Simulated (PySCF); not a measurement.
B2F3, charge +1, singlet, geometry from GFN2-xTB (a state made from the parent by changing its charge). Base run: PBE0/6-31G* run with PySCF.

Here is a job for PySCF.
```python
from pyscf import gto, scf, dft, solvent

mol = gto.M(
    atom='''
F     2.31889706   -0.22164704    0.00422628
B     1.11909345   -0.10696626    0.00203959
B    -0.65659603    0.06275939   -0.00119667
F    -1.18262011    1.22702270    0.11614990
F    -1.39321996   -0.98081628   -0.12084446
''',
    basis='6-31g*',
    charge=1,
    verbose=3,
)

mf = dft.RKS(mol)
mf.xc = 'pbe0'
mf.kernel()
mf.analyze()
```

The base run was repeated with changes; each row names its change, and settings that it needs were set with it.

```
change                                                   ΔE vs base (kcal/mol)  HOMO-LUMO gap (eV)
-------------------------------------------------------  ---------------------  ------------------
base                                                                     0.000                8.38
model = IEF-PCM; solvent = water                                         -64.5                8.83
model = C-PCM; solvent = n-hexane                                       -30.49                8.59
model = ddCOSMO; solvent = n-hexane                                     -31.26                8.60
model = IEF-PCM; solvent = n-hexane                                     -29.95                8.55
model = IEF-PCM; solvent = n-hexane; lebedev_order = 41                 -29.94                8.55
model = IEF-PCM; solvent = toluene                                      -37.14                8.60
model = IEF-PCM; solvent = n-hexane; vdw_scale = 1.4                    -25.87                8.50
model = IEF-PCM; solvent = n-hexane; vdw_scale = 1.1                    -32.69                8.59
model = IEF-PCM; solvent = n-hexane; r_probe = 0.5                      -24.63                8.48
model = IEF-PCM; solvent = n-hexane; lebedev_order = 11                 -29.63                8.55
model = IEF-PCM; solvent = methanol                                      -63.3                8.82
```

The base is the gas phase, so ΔE is the electrostatic part of solvation at a fixed geometry, without cavity and dispersion terms.
